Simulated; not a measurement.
Input (RPA@PBE/cc-pV(Q+d)Z):
A basis named .json is the Basis Set Exchange file of that set.

Input:
```yaml
crystal:
  periodic: [false, false, false]
  atoms:
    - {symbol: F, position_ang: [1.72715667, -0.68083241, 0.03696662]}
    - {symbol: S, position_ang: [0.19289089, 0.32406552, 0.04439435]}
    - {symbol: F, position_ang: [-1.42173473, 1.19395524, 0.03332705]}
    - {symbol: F, position_ang: [-0.64833907, -1.08923931, -0.14921696]}
basis:
  gaussian:
    orbitals: cc-pV_Q+d_Z.json
hamiltonian:
  xc: pbe
total_charge: -1
magnetization: {spin_polarized: false}
correlation: {method: rpa, electrons: outside_noble_gas}
```

Output:

```
Functional definition: PBE
integrals: 0.46 GiB planned
1428 factors; integrals over basis functions are off by at most 1.1e-3 eV
mean field: 1.22 GiB planned
mean field evaluation 1: about -18978.0749 eV, gradient 2.7e1 eV
mean field evaluation 2: about -18978.0747 eV, gradient 2.7e1 eV
mean field evaluation 4: about -18979.1035 eV, gradient 1.4e1 eV
mean field evaluation 8: about -18979.3606 eV, gradient 4.0e-1 eV
mean field evaluation 16: about -18979.3608 eV, gradient 2.8e-6 eV
mean field -18979.36084226 eV, -697.4786462801 hartree, gradient 4.4e-6 eV, S^2 0.000000; 0 other end points of the search recorded, 0 dependent functions left out
8 core orbitals not correlated
reference -18936.67398981 eV, -695.9099333869 hartree; 14, 14 occupied and 207, 207 virtual orbitals, 1428 factors
Total energy: -18980.93337764 eV, -697.5364358895 hartree
```
